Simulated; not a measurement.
Born–Oppenheimer molecular dynamics of CH5BO2Si (10 atoms, charge 0, multiplicity 1). It goes on from the last frame of an earlier run, with new velocities.

The calculation used an electronic-structure code, RKS BLYP/STO-3G.

| Property | Result |
| --- | --- |
| ensemble | NVE (velocity Verlet) |
| time step | 1 fs |
| steps asked | 400 |
| starting velocities drawn for | 400 K |
| masses | H 2.014 u |
| seed | 701516 |

First frame:

```xyz
10
Properties=species:S:1:pos:R:3
O -2.203 1.410 1.142
C -1.392 1.727 0.212
B -0.224 0.688 0.322
O -0.142 -0.011 -0.785
Si 0.723 -1.633 -0.606
H -1.664 2.705 -0.470
H 0.454 0.809 1.288
H 2.217 -1.573 -0.820
H 0.229 -2.513 -1.734
H 0.434 -2.089 0.798
```

**Question.** What does the run give?

**Answer.** All steps were run.

```json
{"steps done": "400", "time covered": "400 fs", "mean temperature over the second half": "660 K", "spread of the potential energy over the second half": "14.3 meV per atom", "mean potential energy of the second half above the start": "-27.0 meV per atom"}
```

The conserved energy stayed within 0.71 meV per atom of its start (net change -0.46 meV per atom), so the integration is sound. The kinetic energy rose, since the run started high on the potential surface and went downhill. A run of 0.4 ps of so small a system gives no equilibrium averages. Limits of this set-up: minimal basis.

**Question.** What happens to the structure?

**Answer.** The same pairs are bonded in the first frame and the last. Pairs count as bonded within 1.25 times the sum of covalent radii (0.12 Å more for H–H). Another seed would give other details.

**Question.** How do temperature and energy run in time?

**Answer.** 
```tsv
time (fs)	T (K)	potential energy less start (eV)	conserved less start (meV/atom)
0	400	0.000	0.00
20	635	-0.248	-0.51
40	553	-0.156	0.18
60	822	-0.440	-0.35
80	776	-0.393	-0.39
100	619	-0.228	-0.18
120	375	0.031	0.51
140	703	-0.316	-0.28
160	558	-0.165	-0.23
180	675	-0.287	-0.27
200	741	-0.352	0.03
220	659	-0.269	-0.12
240	482	-0.083	0.11
260	680	-0.289	-0.02
280	505	-0.110	-0.16
300	408	-0.009	0.00
320	876	-0.498	-0.61
340	738	-0.348	0.12
360	680	-0.289	0.04
380	869	-0.486	-0.14
400	814	-0.433	-0.46
```

Run time: 7.4 min on 1 thread of Arm Neoverse V2, on a shared host, peak memory 0.078 GiB.
